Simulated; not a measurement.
Total energies of TiO(hfac)2 (C₁₀H₂F₁₂O₅Ti) from the program at PBE0-D4/def2-TZVP, gas phase (1 Eh = 27.2114 eV = 2625.5 kJ/mol). The reference geometry is relaxed at r2SCAN-D4/def2-SVP.

| state | geometry | energy (Eh) |
| --- | --- | --- |
| charge 0 singlet | reference | -2804.92531 |
| charge 1 doublet | reference | -2804.56154 |
| charge 1 doublet | relaxed at r2SCAN-D4/def2-SVP | -2804.56517 |
| charge -1 doublet | reference | -2805.00895 |
| charge -1 doublet | relaxed at r2SCAN-D4/def2-SVP | -2805.01576 |
| free Ti atom (triplet) | – | -849.14317 |
| free O atom (triplet) | – | -75.01860 |
| free C atom (triplet) | – | -37.80537 |
| free F atom (doublet) | – | -99.67617 |
| free H atom (doublet) | – | -0.50104 |

Single mean-field runs in def2-TZVP are fitted with def2-universal-jkfit.

Work out the vertical ionisation energy to the doublet.

E(charge 1 doublet) − E(charge 0 singlet) = -2804.56154 − (-2804.92531) = 0.36377 Eh = 9.90 eV. For comparison, −ε of the highest occupied level is 8.45 eV at this level, 1.45 eV less.

Work out the vertical electron affinity, to the doublet.

E(charge 0 singlet) − E(charge -1 doublet) = -2804.92531 − (-2805.00895) = 0.08364 Eh = 2.28 eV. The basis lacks diffuse functions, which makes affinities too small.

Give the fundamental gap IE − EA, the Mulliken electronegativity (IE + EA)/2 and the hardness (IE − EA)/2.

From the values in Eh: IE − EA = 0.36377 − 0.08364 = 0.28013 Eh = 7.62 eV; (IE + EA)/2 = 6.09 eV; (IE − EA)/2 = 3.81 eV. The HOMO–LUMO gap of the same run is 4.83 eV, 2.79 eV smaller than the fundamental gap.

How much does the charge 1 doublet relax, and what is the adiabatic ionisation energy?

Relaxation: -2804.56154 − (-2804.56517) = 0.00363 Eh = 0.10 eV. Adiabatic ionisation energy: 0.36014 Eh = 9.80 eV, without zero-point energy. 

How much does the charge -1 doublet relax, and what is the adiabatic electron affinity?

Relaxation: -2805.00895 − (-2805.01576) = 0.00681 Eh = 0.19 eV. Adiabatic electron affinity: 0.09045 Eh = 2.46 eV, without zero-point energy. 

What is the binding energy per atom against free atoms?

Atoms: 1 × (-849.14317) + 5 × (-75.01860) + 10 × (-37.80537) + 12 × (-99.67617) + 2 × (-0.50104) = -2799.40599 Eh. Binding: -2799.40599 − (-2804.92531) = 5.51932 Eh = 150.19 eV, or 5.01 eV for each of 30 atoms (no zero-point energy, no counterpoise term).

Run times: 5 timed runs behind this (PBE0-D4/def2-TZVP single point; inputs of 30 atoms) took 9.5 to 16 s of wall time each (median 11 s), on one NVIDIA H100 GPU, with 2 threads of AMD EPYC 7R13. Launch command: `dft run in.yaml --threads 2 --pin off --events-out ev --progress --plain --max-ram 32768MiB --backend cuda --devices 0, --max-vram 18GiB`. The hosts and some GPUs were shared, so the times are rough. The program was a development build.
